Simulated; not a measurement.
Reactions of `O[SiH](S)Br`.

Computed with an electronic-structure code on PBE0-D4/def2-TZVP structures; ΔE is electronic, products minus reactants. CCSD(T)/CBS adds triple-zeta CCSD(T) − MP2 to the extrapolated MP2 energy (def2 sets, frozen cores). This one scheme is used for every species, atoms too. For atomizations the MP2-based limit and the directly extrapolated one differ by several kJ/mol either way, and by 10 to 25 for some Ge, Se and Sn compounds, so smaller differences from it don't rank the levels. No spin–orbit coupling; open shells (•) take unrestricted orbitals. Spin–orbit coupling would lower the free atoms: a little for O, S, Si; clearly for Br. For Br outer-core shells are correlated without core-valence functions, so the limit isn't a true one: a few kJ/mol of doubt a bond, and 10 to 20 or more in all where bonds break to atoms. Scalar relativity is left out up to krypton. One conformer a species, not always the lowest.

(1) Order these by ΔE at CCSD(T)/CBS, lowest first. (Best estimate.)
A. `O[SiH](S)Br` + `[OH][AlH2]` → `O[SiH](Br)[O][AlH2]` + H₂S
B. `O[SiH](S)Br` + HCl → `O[SiH](S)Cl` + HBr
C. `O[SiH](S)Br` → HBr + `O[Si]S`
D. `O[SiH](S)Br` + SiH₄ → `[SiH3][SiH](S)Br` + H₂O
E. `O[SiH](S)Br` → Br• + 3 H• + O• + S• + Si•
F. `O[SiH](S)Br` + `C=N` → `C=N[SiH](O)Br` + H₂S
G. `O[SiH](S)Br` → `O[Si]Br` + H₂S
H. `O[SiH](S)Br` + H₂O → `O[SiH](O)Br` + H₂S

Largest T1 diagnostic: 0.015, for `O[Si]S`.

Answers

(1) A (-76.8 kJ/mol), H (-48.3 kJ/mol), B (-3.3 kJ/mol), F (+12.2 kJ/mol), D (+98.9 kJ/mol), G (+195.3 kJ/mol), C (+245.2 kJ/mol), E (+2326.5 kJ/mol).

Wall-clock times of runs on species here (2 to 9 atoms): PBE0-D4/def2-TZVP relaxation (15 runs), 0.6 to 88 s each; PBE0-D4/def2-TZVP vibrational analysis (13 runs), 0.8 s to 2.8 min each. They ran on 2 to 4 threads of various AMD EPYC and Arm Neoverse processors (where recorded). Some hosts were shared, so the times are rough. The program was a development build.
